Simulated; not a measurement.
Results of a calculation; reference values are marked as such.
Trend from V4+ to Db4+: ionisation energy by Delta-SCF between NIST ground configurations, and size. Code: a radial shooting solver on a logarithmic mesh with Libxc functionals. Model: Dirac Kohn-Sham, PBE, spin-unpolarised, spherical densities, point nucleus; open shells are shared between the two j in proportion to 2j + 1.

species  configuration  IE (eV)  NIST (eV)       kind   -e(HOMO) (eV)  outermost  <r> outermost (bohr)
V4+           [Ar] 3d1   65.222     65.282       exp.  55.142 (3d5/2)      3d5/2                  1.08
Nb4+          [Kr] 4d1   50.283     50.573       exp.  43.302 (4d5/2)      4d5/2                  1.61
Ta4+     [Xe] 4f14 5d1   47.515      48.27  semi-emp.  40.730 (5d5/2)      5d5/2                  1.75
Db4+     [Rn] 5f14 6d1   43.681         43     theory  37.246 (6d5/2)      6d5/2                  2.00

Reference values: NIST Atomic Spectra Database (exp. = measured, semi-emp. = semi-empirical, theory = theoretical value adopted there). Spin polarisation and multiplet splitting are left out, so open shells lie too high by an amount that depends on their filling. Sharing an open shell by 2j + 1 raises it above the true ground level by a part of the spin-orbit splitting, which enters the differences from NIST.

Beside tabulated values, note that spin-unpolarised runs miss the spin-polarisation part of the exchange energy of open shells.

Time and hardware: 8 timed runs behind this took 0.07 to 0.28 s of wall time each (median 0.15 s), on one thread (processor not recorded).
